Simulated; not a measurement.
Reactions of `C#C[SiH2]P`.

Isolated molecules relaxed with PBE0-D4/def2-TZVP; ΔE leaves out vibrations. CCSD(T)/CBS adds triple-zeta CCSD(T) − MP2 to the extrapolated MP2 energy (def2 sets, frozen cores). This one scheme is used for every species. Functionals use def2-TZVPP. For Ga, Se outer-core shells are correlated without core-valence functions, which leaves a few kJ/mol of doubt a bond. Scalar relativity is left out up to krypton. Each species was taken in one conformer, which may not be the lowest.

| reaction | PBE-D4 (kJ/mol) |
| --- | --- |
| `C#C[SiH2]P` + `N=C(O)O` → `OC(O)=NP` + `C#C[SiH3]` | 38 |
| `C#C[SiH2]P` + `[GaH3]` → `P[SiH2][GaH2]` + acetylene | 7 |
| `C#C[SiH2]P` + `C=COC` → `C#CCOC=C` + `[SiH3]P` | 59 |
| `C#C[SiH2]P` + `[SeH][SiH2][SeH]` → `P[Se][SiH2][SeH]` + `C#C[SiH3]` | 6 |
| `C#C[SiH2]P` + `C1N[SiH2]1` → `PN1C[SiH2]1` + `C#C[SiH3]` | 36 |

Q: Give the CCSD(T)/CBS values in the same order. (Estimate.)

A: the program gave: 35, 14, 66, 3, 26 kJ/mol.

Largest T1 diagnostic: 0.014, for `OC(O)=NP`.

Wall-clock times of runs on species here (4 to 12 atoms): PBE-D4/def2-TZVPP single point (14 runs), 0.4 to 16 s each; PBE0-D4/def2-TZVP vibrational analysis (14 runs), 6 s to 7.7 min each. They ran on 2 to 4 threads of Arm Neoverse V1 or Arm Neoverse V2 (where recorded). Some hosts were shared, and the program was a development build.
